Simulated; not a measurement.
Reaction (ligand exchange at a B–C bond): `C#CBF` + `[SiH3]N[SiH3]` → `FBN([SiH3])[SiH3]` + acetylene

Program: an electronic-structure code. Geometries: PBE0-D4/def2-TZVP. ΔE: electronic, gas phase. CCSD(T)/CBS is the MP2 limit (def2-TZVPP, def2-QZVPP) plus CCSD(T) − MP2 in def2-TZVPP, frozen cores. This one scheme is used for every species. Each species was taken in one conformer, which may not be the lowest.

```tsv
level	ΔE (kJ/mol)
HF/def2-SVP	-74.5
HF/CBS(def2)	-68.4
```

Question: What does CCSD(T)/CBS give? (Best estimate.)

Answer: The calculation gave: -77.9 kJ/mol. The listed levels differ from it by 3.4, 9.5 kJ/mol.

Largest T1 diagnostic among the species: 0.015.

From PBE to PBE0 (25 % exact exchange), in def2-TZVPP and without D4, ΔE moves by −3.5 kJ/mol. Leaving LDA and LC-ωPBE aside and taking each functional with its dispersion term where it has one, the values, not all of them listed here, spread over 11.9 kJ/mol, from ωB97M-V to B97M-V. LDA lies −13.2 kJ/mol from PBE without D4.

CCSD(T)/CBS has its own doubt, a few kJ/mol and more with outer-core shells, so smaller differences from it don't rank the levels.

Wall-clock times of runs on species here (4 to 12 atoms): PBE0-D4/def2-TZVPP single point (4 runs), 0.4 to 4.3 s each; PBE0-D4/def2-TZVP vibrational analysis (4 runs), 6 s to 2.8 min each. They ran on 2 to 4 threads (processor not recorded). The program was a development build.
